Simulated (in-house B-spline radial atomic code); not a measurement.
Successive ionisation energies of meitnerium; each step leads to the configuration of the next row (after the last: [Ar] 3d5). Dirac energy differences include first-order Breit, QED and recoil terms. NIST's values go from ground level to ground level; the uncertainty of those that are theory runs from under 0.1 % in few-electron ions to several per cent in heavy many-electron ones. Computed with an all-electron radial atomic-structure program (B-spline basis): Dirac-Hartree-Fock, average of the configuration, finite nuclei.

```
  ion      configuration  ionisation energy (eV)  tabulated value (eV)    tabulated kind  computed minus tabulated (eV)  highest orbital  largest mean radius (bohr)
Mt69+           [Kr] 4d4                  5078.2                  5160  tabulated theory                            -82            4d5/2                     0.25102
Mt70+           [Kr] 4d3                  5174.0                  5250  tabulated theory                            -76            4d5/2                     0.25015
Mt71+           [Kr] 4d2                  5270.5                  5360  tabulated theory                            -89            4d5/2                     0.24929
Mt72+           [Kr] 4d1                  5367.6                  5450  tabulated theory                            -82            4d5/2                     0.24843
Mt73+  [Ar] 3d10 4s2 4p6                       ?                     ?  tabulated theory                              ?                ?                           ?
Mt74+  [Ar] 3d10 4s2 4p5                  6205.5                  5930  tabulated theory                            275            4p3/2                     0.24657
Mt75+  [Ar] 3d10 4s2 4p4                  6303.4                  6030  tabulated theory                            273            4p3/2                     0.24569
Mt76+  [Ar] 3d10 4s2 4p3                  6401.8                  6130  tabulated theory                            272            4p3/2                     0.24482
Mt77+  [Ar] 3d10 4s2 4p2                  6500.7                  7030  tabulated theory                           -529            4p3/2                     0.24396
Mt78+  [Ar] 3d10 4s2 4p1                       ?                     ?  tabulated theory                              ?                ?                           ?
Mt79+      [Ar] 3d10 4s2                  7435.9                  7430  tabulated theory                              6            4s1/2                     0.21896
Mt80+      [Ar] 3d10 4s1                  7546.6                  7550  tabulated theory                             -3            4s1/2                     0.21823
Mt81+          [Ar] 3d10                       ?                     ?  tabulated theory                              ?                ?                           ?
Mt82+           [Ar] 3d9                 11840.9                 11660  tabulated theory                            181            3d5/2                     0.12217
Mt83+           [Ar] 3d8                 12057.6                 11870  tabulated theory                            188            3d5/2                      0.1217
Mt84+           [Ar] 3d7                 12275.9                 12100  tabulated theory                            176            3d5/2                     0.12123
Mt85+           [Ar] 3d6                 12495.9                 12320  tabulated theory                            176            3d5/2                     0.12076
```

Problem. Fill in the row of Mt73+.

Solution. ionisation energy (eV): 6108.1; tabulated value (eV): 5840; computed minus tabulated (eV): 268; highest orbital: 4p3/2; largest mean radius (bohr): 0.24758.

Problem. Fill in the row of Mt78+.

Solution. ionisation energy (eV): 6600.1; tabulated value (eV): 7150; computed minus tabulated (eV): -550; highest orbital: 4p3/2; largest mean radius (bohr): 0.2431.

Problem. Fill in the row of Mt81+.

Solution. ionisation energy (eV): 11625.8; tabulated value (eV): 11460; computed minus tabulated (eV): 166; highest orbital: 3d5/2; largest mean radius (bohr): 0.12264.

Problem. Where is the largest jump?

Solution. From Mt80+ to Mt81+, by a factor of 1.54 (7546.6 to 11626 eV); the highest orbital goes from 4s1/2 to 3d5/2.

Where a p, d or f electron is removed, the computed value is a mean over both j, so it misses the tabulated one by a part of the spin-orbit splitting; averaging over terms and missing correlation add to the gap, relatively most at low charge.

Cost: 18 timed runs behind this took 0.41 to 0.99 s of wall time each (median 0.56 s), on one thread (processor not recorded).
